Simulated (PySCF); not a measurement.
Trends in electronic spectra. Level of theory: PySCF 2.14.0, density-fitted response routines, TDDFT CAM-B3LYP/def2-SVPD, vertical, gas phase, core orbitals frozen in the response. Geometries: GFN2-xTB; one conformer of each isolated species. Triplets are in the Tamm–Dancoff approximation.

Question: Rank by computed S1–T1 gap, highest first.
A. `C[SiH2][SiH2]N[SiH3]`
B. `CSC1=C[Si@@](C)(Cl)C1`
C. `S1C(=CC[C@@H](C)[SiH2]1)Cl`
D. `C[Si@]([SiH3])(C#N)O`
E. `C=C/C(C)=C(/Cl)S[SiH3]`

Answer: E (1.92 eV), C (1.78 eV), B (1.55 eV), D (0.60 eV), A (0.35 eV).

| SMILES | S1−T1 (eV) | S1 (eV) | T1 (eV) | S1 mainly | T1 mainly | f(S1) |
| --- | --- | --- | --- | --- | --- | --- |
| C=C/C(C)=C(/Cl)S[SiH3] | 1.92 | 4.78 | 2.86 | H→L (97%) | H→L (89%) | 0.552 |
| C[C@@H]1CC=C(Cl)S[SiH2]1 | 1.78 | 5.55 | 3.77 | H→L (90%) | H→L (66%) | 0.090 |
| CSC1=C[Si@@](C)(Cl)C1 | 1.55 | 5.53 | 3.98 | H→L+1 (44%) | H→L (79%) | 0.001 |
| C[Si@](O)([SiH3])C#N | 0.60 | 6.40 | 5.80 | H→L (91%) | H→L (81%) | 0.018 |
| C[SiH2][SiH2]N[SiH3] | 0.35 | 5.66 | 5.31 | H→L (92%) | H→L (89%) | 0.002 |

H and L stand for HOMO and LUMO. For `CSC1=C[Si@@](C)(Cl)C1` the leading configurations of S1 and T1 differ. Singlets come from full response and triplets from the Tamm–Dancoff approximation.

Without π bonds the low states are Rydberg-like; a valence basis with one diffuse set may place them up to an eV too high.

Time and hardware: 5 timed runs behind this (TDDFT CAM-B3LYP/def2-SVPD; inputs of 13 to 17 atoms) took 36 s to 2.5 min of wall time each (median 2.3 min), on one thread of Arm Neoverse N1 or Arm Neoverse V2. The hosts were shared with other jobs, which can slow a run.
